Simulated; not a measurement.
Nb3+, configuration [Kr] 4d1.5 5s0.5 (fractional occupations, a model configuration).

Method: scalar-relativistic Kohn-Sham, LDA (Slater exchange, Perdew-Wang correlation), spin-polarised, spherical densities, point nucleus; open shells are filled with parallel spins first (spin-orbit coupling, left out, can overturn this in heavy ions); computed with a radial shooting solver on a logarithmic mesh with Libxc functionals.

Energy parts (hartree):
| part | energy |
|---|---|
| total | -3813.77819 |
| kinetic | 3925.77818 |
| electron-nucleus | -9146.04584 |
| Hartree | 1520.04505 |
| exchange-correlation | -113.55558 |

Orbitals (lengths in bohr, moments of r in powers of bohr):
\begin{tabular}{lrrr}
orbital & occ. & eigenvalue (hartree) & <r> \\ \hline
1s up & 1 & -691.4579 & 0.03613 \\
1s down & 1 & -691.4573 & 0.03613 \\
2s up & 1 & -97.82390 & 0.1582 \\
2s down & 1 & -97.81679 & 0.1582 \\
2p up & 3 & -87.54835 & 0.1378 \\
2p down & 3 & -87.54275 & 0.1378 \\
3s up & 1 & -17.33481 & 0.4440 \\
3s down & 1 & -17.32923 & 0.4440 \\
3p up & 3 & -13.97704 & 0.4464 \\
3p down & 3 & -13.97100 & 0.4463 \\
3d up & 5 & -8.47155 & 0.4331 \\
3d down & 5 & -8.46362 & 0.4329 \\
4s up & 1 & -3.36506 & 1.143 \\
4s down & 1 & -3.32615 & 1.140 \\
4p up & 3 & -2.47014 & 1.267 \\
4p down & 3 & -2.42725 & 1.262 \\
4d up & 1.5 & -1.21148 & 1.689 \\
4d down & 0 & -1.16072 & 1.683 \\
4f up & 0 & -0.40599 & 3.745 \\
4f down & 0 & -0.37400 & 4.066 \\
5s up & 0.5 & -1.00223 & 2.733 \\
5s down & 0 & -0.95295 & 2.772 \\
5p up & 0 & -0.78149 & 3.136 \\
5p down & 0 & -0.73988 & 3.211 \\
5d up & 0 & -0.47708 & 4.239 \\
5d down & 0 & -0.45547 & 4.407 \\
6s up & 0 & -0.44887 & 5.288 \\
6s down & 0 & -0.43634 & 5.408 \\
\end{tabular}

The highest occupied level is 5s up at -27.272 eV. The configuration is held as typed, so some empty levels lie below it. Summed over all electrons, <r^2> = 27.39 bohr^2, which gives a Langevin (diamagnetic) susceptibility term of -21.7 x 10^-6 cm^3/mol.

Cost: the calculation behind this took 0.24 s of wall time on one thread (processor not recorded).
